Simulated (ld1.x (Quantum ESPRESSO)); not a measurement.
## Pseudopotential generation for Pd (Z = 46): TM, LDA (PZ), scalar-relativistic.

ld1.x (Quantum ESPRESSO) 7.5 input, shortened:

```
&input
   title='Pd', zed=46., rel=1, dft='PZ', iswitch=3,
   config='[Kr] 4d10 5s0 5p0'
 /
 &inputp
   pseudotype=2, tm=.true., lloc=2,
   nlcc=.false.
 /
3
5S  1  0   0.00   0.00  2.56  2.56  0.0
5P  2  1   0.00   0.00  2.65  2.65  0.0
4D  3  2  10.00   0.00  1.15  1.15  0.0
 &test
   configts(1)='4d10 5s0 5p0'
 /
```

All-electron outer shells of the reference configuration (LDA (PZ), scalar-relativistic, ld1.x):

```csv
shell,level (eV),outermost node (bohr),outermost maximum (bohr)
4s,-85.44,0.45,0.85
4p,-51.36,0.46,0.91
4d,-4.31,0.45,1.10
5s,-3.62,1.15,2.64
5p,-0.36,1.31,4.09
```

**Question.** Estimate the cutoffs (Ry, on a coarse ladder) from which the occupation-weighted sum of valence levels, in a spherical-Bessel basis at the reference potential, stays within 10 and 1 mRy of its value at 400 Ry.

**Answer.** 80 Ry and 100 Ry.

**Question.** Does the potential have ghost states?

**Answer.** Ghost states, extra bound levels that the all-electron valence spectrum of the same l lacks: s at -138.7 eV, p at -41.4 eV. A true bound ghost makes a file unfit for plane-wave use.

**Question.** Tests: 4d9 5s0 5p0; 4d8 5s0 5p0; 4d7 5s0 5p0; 4d9 5s1 5p0; 4d9 5s0 5p1; 4d6 5s0 5p0; 4d9.5 5s0 5p0. Which has the largest error in its energy relative to the reference configuration, and how large is it?

**Answer.** 4d6 5s0 5p0, with -632 meV (all-electron minus pseudo) on +114.62 eV.

Run time: the calculation behind this needed 1.3 s of wall time on one thread (processor not recorded).
